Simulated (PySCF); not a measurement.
**Radial density of Th⁵³⁺ (thorium, charge +53)**

UHF, [Kr] 4d1, 2D determinant. Calculation: PySCF 2.14, in an uncontracted even-tempered set (17 s from 7.2 bohr⁻², ratio 2.5; 11 p from 9.3 bohr⁻², ratio 2.5; 8 d from 9.3 bohr⁻², ratio 2.5; 4 f from 38 bohr⁻², ratio 2.7; 3 g from 57 bohr⁻², ratio 2.7); no relativity, point nucleus.

```tsv
r (bohr)	4πr²ρ (e/bohr)	4πr²(ρα − ρβ)
0.000313	0.6126	0.0000
0.000526	1.668	0.0000
0.000885	4.424	0.0000
0.00149	11.23	0.0000
0.00251	26.46	0.0000
0.00421	55.13	0.0000
0.00709	93.73	0.0000
0.0119	116.8	0.0010
0.0201	109.0	0.0151
0.0337	134.5	0.1534
0.0567	160.4	0.8897
0.0954	132.5	1.7507
0.161	126.9	-0.0034
0.270	45.42	3.7942
0.454	16.91	1.4286
0.764	0.1329	0.0148
```

A non-relativistic calculation at this Z misses sizeable relativistic shifts. Spin-orbit coupling, absent here, splits the open shell strongly.

Problem. Where is the radial spin density 4πr²(ρα − ρβ) most negative, and why is it negative at all?

Solution. Around r = 0.161 bohr, down to -0.0034 e/bohr: exchange with the open shell polarises the paired shells in an unrestricted calculation.
